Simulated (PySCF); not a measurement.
C₃H₁₁AlO, charge +1, doublet, at a GFN2-xTB geometry (such geometries of metal compounds can be far from the true shape) (a state made from the parent by changing its charge; the spin is typed, not shown lowest). Base run: PySCF with TPSS/STO-3G.

Geometry (Å):
```xyz
16

Al     0.0849    -0.0764    -0.1450
C      1.2555     1.3702    -0.9220
H      2.0219     0.8959    -1.5356
H      1.7556     1.9370    -0.1326
H      0.6887     2.0559    -1.5544
C      1.1147    -1.1825     1.2281
H      1.6668    -0.5302     1.9033
H      1.8134    -1.8053     0.6748
H      0.4320    -1.8164     1.7920
C     -1.2713    -1.1836    -1.1415
H     -1.9134    -0.5694    -1.7761
H     -1.8933    -1.7600    -0.4516
H     -0.7372    -1.8872    -1.7808
O     -1.0844     0.9831     0.9118
H     -1.9873     0.7414     1.1621
H     -0.8689     1.8423     1.3014
```
Charge +1, spin multiplicity 2.
Orbitals are unrestricted.
All else is at PySCF's defaults.
Base energy -433.09829 Eh.

Each row names what was changed in the base input (with any setting that the change needs).

| change | ΔE vs base (kcal/mol) | <S^2> | SCF cycles | outcome |
|---|---|---|---|---|
| base | 0.000 | 0.753 | 16 | converged |
| charge = 2; multiplicity = 3 | 295.6 | 2.007 | 12 | converged |
| charge = 1; multiplicity = 4 | 203.1 | 3.755 | 14 | converged |
| charge = 0; multiplicity = 1 | -139.8 | 0.000 | 9 | converged |
| charge = 3; multiplicity = 2 | 757.5 | 0.947 | 17 | converged |
| charge = 2; multiplicity = 1 | - | - | 50 | not converged |
| charge = 2; multiplicity = 3; reference = restricted open-shell | 296.6 | 2.000 | 12 | converged |
| charge = 1; multiplicity = 4; reference = restricted open-shell | - | - | 40 | not converged |
| charge = 1; multiplicity = 6 | - | - | 18 | not converged |
| reference = restricted open-shell | - | - | 50 | not converged |

Open shells are given as the SCF converged; they aren't shown to be the lowest states, and a large step between rows can be another state.

All states are at the same geometry, so the differences are vertical. Another spin state of an ion may lie lower. Anions depend strongly on diffuse functions, and one that lies above the neutral species isn't bound at this level. A row whose <S^2> is well above S(S+1) is a mixture of spin states.
